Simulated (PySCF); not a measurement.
Isomers of C8H11OP, mass 154.055 u with the commonest isotopes. Level of theory: PBE0/pcSseg-1 in PySCF (dipole) on a GFN2-xTB geometry, gas phase. One conformer each, none proved a minimum here; rigid rotors.

Question: Order these by dipole moment, smallest first.
A. `[CH2:1]=[CH:2][C:3](=[C:4]=[P:5]/[CH:6]=[CH:7]/[CH3:8])[O:9][CH3:10]` with C1–C2–C3–C4 -178°, C4–P5–C6–C7 180°, C2–C3–O9–C10 179°
B. `[CH3:1][CH2:2][P@H:3](=[O:4])[c:5]1[cH:6][cH:7][cH:8][cH:9][cH:10]1` with C1–C2–P3–O4 58°, C2–P3–C5–C6 -63°
C. `[CH3:1][CH2:2][c:3]1[cH:4][o:5][c:6]([CH:7]2[CH2:8][CH2:9]2)[p:10]1` with C1–C2–C3–C4 87°, O5–C6–C7–C8 -151°

Answer: C (0.89 D), A (1.80 D), B (4.10 D).

Question: Order these by rotational constant A, smallest first.
A. `[CH2:1]=[CH:2][C:3](=[C:4]=[P:5]/[CH:6]=[CH:7]/[CH3:8])[O:9][CH3:10]` with C1–C2–C3–C4 -178°, C4–P5–C6–C7 180°, C2–C3–O9–C10 179°
B. `[CH3:1][P:2]([CH3:3])(=[O:4])[c:5]1[cH:6][cH:7][cH:8][cH:9][cH:10]1` with C1–P2–C5–C6 -124° (dimethylphenyl phosphine oxide)
C. `[CH:1]#[C:2][CH2:3][P@@:4](=[O:5])([C:6]#[C:7][CH3:8])[CH2:9][CH3:10]` with C2–C3–P4–O5 176°, C3–P4–C9–C10 71°
D. `[CH3:1][CH2:2][c:3]1[cH:4][o:5][c:6]([CH:7]2[CH2:8][CH2:9]2)[p:10]1` with C1–C2–C3–C4 87°, O5–C6–C7–C8 -151°

Answer: C (1301 MHz), A (2116 MHz), B (2291 MHz), D (3007 MHz).

Question: Order these by rotational constant B, largest first.
A. `[CH3:1][CH2:2][P@H:3](=[O:4])[c:5]1[cH:6][cH:7][cH:8][cH:9][cH:10]1` with C1–C2–P3–O4 58°, C2–P3–C5–C6 -63°
B. `[CH3:1][P:2]([CH3:3])(=[O:4])[c:5]1[cH:6][cH:7][cH:8][cH:9][cH:10]1` with C1–P2–C5–C6 -124° (dimethylphenyl phosphine oxide)
C. `[CH2:1]=[CH:2][C:3](=[C:4]=[P:5]/[CH:6]=[CH:7]/[CH3:8])[O:9][CH3:10]` with C1–C2–C3–C4 -178°, C4–P5–C6–C7 180°, C2–C3–O9–C10 179°
D. `[CH:1]#[C:2][CH2:3][P@@:4](=[O:5])([C:6]#[C:7][CH3:8])[CH2:9][CH3:10]` with C2–C3–P4–O5 176°, C3–P4–C9–C10 71°
E. `[CH3:1][CH2:2][c:3]1[cH:4][o:5][c:6]([CH:7]2[CH2:8][CH2:9]2)[p:10]1` with C1–C2–C3–C4 87°, O5–C6–C7–C8 -151°

Answer: D (822.5 MHz), B (778.2 MHz), A (752.2 MHz), E (653.3 MHz), C (466.6 MHz).

```
               SMILES  point group  Ia (u·Å²)  Ib (u·Å²)  Ic (u·Å²)      κ  μa (D)  μb (D)  μc (D)
   C=CC(=C=P/C=C/C)OC           C1     238.83    1083.03    1165.25  -0.96    1.39    0.58    0.99
  CC[P@H](=O)c1ccccc1           C1     235.75     671.83     722.95  -0.93    2.16    3.48    0.09
C#CC[P@@](=O)(C#CC)CC           C1     388.58     614.43     788.53  -0.45    1.79    2.79    2.44
     CCc1coc(C2CC2)p1           C1     168.07     773.59     858.13  -0.95    0.09    0.87    0.18
    CP(C)(=O)c1ccccc1           Cs     220.57     649.46     728.88  -0.89    1.81    3.62    0.02
```

Timing: 5 timed runs behind this (PBE0/pcSseg-1 NMR shielding; inputs of 21 atoms) took 37 s to 2.1 min of wall time each (median 56 s), on one thread of various Arm Neoverse and Intel Xeon processors (where recorded). Some hosts were shared, so the times are rough.
